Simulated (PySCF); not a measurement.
Radial density of Bh⁹⁹⁺ (bohrium, charge +99)

UHF, [He] 2s2 2p4, high-spin 3P determinant. All numbers are calculated (PySCF 2.14, the spin-free X2C one-electron Hamiltonian (Gaussian nucleus), in an uncontracted even-tempered set (17 s from 97 bohr⁻², ratio 2.2; 14 p from 130 bohr⁻², ratio 2.2; 5 d from 480 bohr⁻², ratio 2.4; 5 f from 710 bohr⁻², ratio 2.4; 4 g from 1100 bohr⁻², ratio 2.4)).

| r (bohr) | 4πr²ρ (e/bohr) | 4πr²(ρα − ρβ) |
| --- | --- | --- |
| 0.0152 | 101.1 | 21.5650 |
| 0.0256 | 123.6 | 40.4944 |
| 0.0430 | 119.1 | 37.5386 |
| 0.0723 | 31.68 | 10.2826 |
| 0.122 | 0.9736 | 0.3535 |
| 0.205 | 0.0009978 | 0.0004 |

Densities and radii are taken from the X2C orbitals without a picture-change correction, which distorts them close to the nucleus.

Spin-orbit coupling is strong in this species (close to jj coupling), so the high-spin LS determinant is a model state, not a physical level.
